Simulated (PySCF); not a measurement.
AlAt at BP86

Level: BP86. PySCF, scalar-relativistic core potentials, basis sets Al def2-SVP, At def2-SVP with ECP60.

For AlAt, the state is ¹Σ⁺ (singlet), closed shell, the bond length is 267.0 pm and the harmonic wavenumber is 282 cm⁻¹. The force constant is 1.12 mdyn/Å and the rotational constant Be is 0.09888 cm⁻¹. The anharmonicity ωexe is 0.847 cm⁻¹, the vibration–rotation constant αe is 0.000435 cm⁻¹ and the well depth De to Al + At is 359 kJ/mol. The dissociation energy D0 is 357 kJ/mol, the HOMO–LUMO gap is 3.15 eV and the bond order (Mayer) is 1.17. The dipole moment (positive dipole means Al(−)At(+)) is -1.60 D.

Spin–orbit coupling is left out, which matters for elements this heavy, above all for dissociation energies.
